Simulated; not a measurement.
Consider the formal exchange of groups at the Se–C bond: `S[CH]([GaH2])[SeH]` + `CO[SiH2]C` → `CO[SiH](C)[SeH]` + `S[CH2][GaH2]`.

Isolated molecules relaxed with PBE0-D4/def2-TZVP; ΔE leaves out vibrations. CCSD(T)/CBS adds triple-zeta CCSD(T) − MP2 to the extrapolated MP2 energy (def2 sets, frozen cores). Functionals use def2-TZVPP. For Ga, Se outer-core shells are correlated without core-valence functions, which leaves a few kJ/mol of doubt a bond. Scalar relativity is left out up to krypton. One conformer a species, not always the lowest. Close contacts that the SMILES don't draw, and that count in the energies: Ga···S 2.61 Å in `S[CH]([GaH2])[SeH]`; Ga···S 2.62 Å in `S[CH2][GaH2]`.

```json
{"level": "PBE-D4", "ΔE (kJ/mol)": "-116.4", "difference from CCSD(T)/CBS": "1.3"}
{"level": "r2SCAN-D4", "ΔE (kJ/mol)": "-122.5", "difference from CCSD(T)/CBS": "-4.8"}
{"level": "PBE0-D4", "ΔE (kJ/mol)": "-121.3", "difference from CCSD(T)/CBS": "-3.6"}
{"level": "ωB97X-V", "ΔE (kJ/mol)": "-118.6", "difference from CCSD(T)/CBS": "-0.9"}
{"level": "ωB97M-V", "ΔE (kJ/mol)": "-120.6", "difference from CCSD(T)/CBS": "-2.9"}
{"level": "B2PLYP", "ΔE (kJ/mol)": "-116.2", "difference from CCSD(T)/CBS": "1.5"}
{"level": "PBE", "ΔE (kJ/mol)": "-117.5", "difference from CCSD(T)/CBS": "0.2"}
{"level": "r2SCAN", "ΔE (kJ/mol)": "-122.5", "difference from CCSD(T)/CBS": "-4.8"}
{"level": "PBE0", "ΔE (kJ/mol)": "-122.2", "difference from CCSD(T)/CBS": "-4.5"}
{"level": "HF/def2-TZVPP", "ΔE (kJ/mol)": "-123.8", "difference from CCSD(T)/CBS": "-6.1"}
{"level": "MP2/def2-TZVPP", "ΔE (kJ/mol)": "-114.0", "difference from CCSD(T)/CBS": "3.7"}
{"level": "CCSD/def2-TZVPP", "ΔE (kJ/mol)": "-116.1", "difference from CCSD(T)/CBS": "1.6"}
{"level": "CCSD(T)/def2-TZVPP", "ΔE (kJ/mol)": "-113.9", "difference from CCSD(T)/CBS": "3.8"}
{"level": "HF/def2-QZVPP", "ΔE (kJ/mol)": "-123.2", "difference from CCSD(T)/CBS": "-5.5"}
{"level": "HF/CBS(def2)", "ΔE (kJ/mol)": "-123.2", "difference from CCSD(T)/CBS": "-5.5"}
{"level": "CCSD/CBS(def2)", "ΔE (kJ/mol)": "-119.8", "difference from CCSD(T)/CBS": "-2.1"}
{"level": "CCSD(T)/CBS", "ΔE (kJ/mol)": "-117.7", "difference from CCSD(T)/CBS": "0"}
```

Largest T1 diagnostic among the species: 0.013.

From PBE to PBE0 (25 % exact exchange), in def2-TZVPP and without D4, ΔE moves by −4.7 kJ/mol. In def2-TZVPP, CCSD(T) changes the Hartree–Fock value by +9.9 kJ/mol (the triples alone add +2.1 kJ/mol) and MP2 changes it by +9.9 kJ/mol.

CCSD(T)/CBS has its own doubt, a few kJ/mol and more with outer-core shells, so smaller differences from it don't rank the levels.

Wall-clock times of runs on species here (8 to 13 atoms): PBE-D4/def2-TZVPP single point (4 runs), 2 to 3 s each on 2 to 4 threads, plus one NVIDIA H100 GPU for one of the runs; r2SCAN-D4/def2-TZVPP single point (4 runs), 3.5 to 6.5 s each on 2 to 4 threads, plus one NVIDIA H100 GPU for one of the runs; B97M-V/def2-TZVPP single point (3 runs), 7.5 to 13 s each on 2 to 4 threads; wB97M-V/def2-TZVPP single point (4 runs), 4.2 to 16 s each on 2 to 4 threads, plus one NVIDIA H100 GPU for one of the runs; PBE0-D4/def2-TZVP relaxation (4 runs), 20 to 48 s each on 2 to 4 threads, plus one NVIDIA H100 GPU for one of the runs; PBE0-D4/def2-TZVP vibrational analysis (3 runs), 93 s to 3.4 min each on 2 to 4 threads. They ran on various AMD EPYC and Arm Neoverse processors. The hosts and some GPUs were shared, so the times are rough. The program was a development build.
